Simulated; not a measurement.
Reactions of CH$_{5}$NSSi, SMILES `N[SiH2]C=S`.

Program: an electronic-structure code. Geometries: PBE0-D4/def2-TZVP. ΔE: electronic, gas phase. CCSD(T)/CBS is the MP2 limit (def2-TZVPP, def2-QZVPP) plus CCSD(T) − MP2 in def2-TZVPP, frozen cores. This one scheme is used for every species. DFT in def2-TZVPP. B3LYP here is the variant with VWN-RPA as its local correlation; programs differ in this. Elements past krypton have def2 core potentials. For Br, Sn outer-core shells are correlated without core-valence functions, which leaves a few kJ/mol of doubt a bond. Scalar relativity is left out up to krypton. One conformer a species, not always the lowest.

```tsv
reaction	ωB97X-V (eV)	B3LYP-D4 (eV)
`N[SiH2]C=S` + H₂O → `OC=S` + `N[SiH3]`	0.17	0.19
`N[SiH2]C=S` + `C=N[SiH2]Br` → `C=N[SiH2]N` + `S=C[SiH2]Br`	-0.03	-0.03
`N[SiH2]C=S` + `N[SiH](O)[SnH3]` → `S=C[SiH2][SnH3]` + `N[SiH](N)O`	-0.36	-0.37
`N[SiH2]C=S` + `[SiH3][CH2][AlH][SiH3]` → `[SiH3]C[SiH2]C=S` + `[NH2][AlH][SiH3]`	-0.52	-0.54
```

Question: Give the CCSD(T)/CBS values in the same order. (An estimate is asked.)

Answer: The calculation gave: 0.37, -0.04, -0.40, -0.53 eV.

Largest T1 diagnostic: 0.018, for `OC=S`.

Wall-clock times of runs on species here (3 to 13 atoms): PBE0-D4/def2-TZVPP single point (13 runs), 0.2 to 6 s each; PBE0-D4/def2-TZVP vibrational analysis (10 runs), 0.8 s to 4.1 min each. They ran on 2 to 4 threads of various AMD EPYC, Arm Neoverse and Intel Xeon processors (where recorded). Some hosts were shared, so the times are rough. The program was a development build.
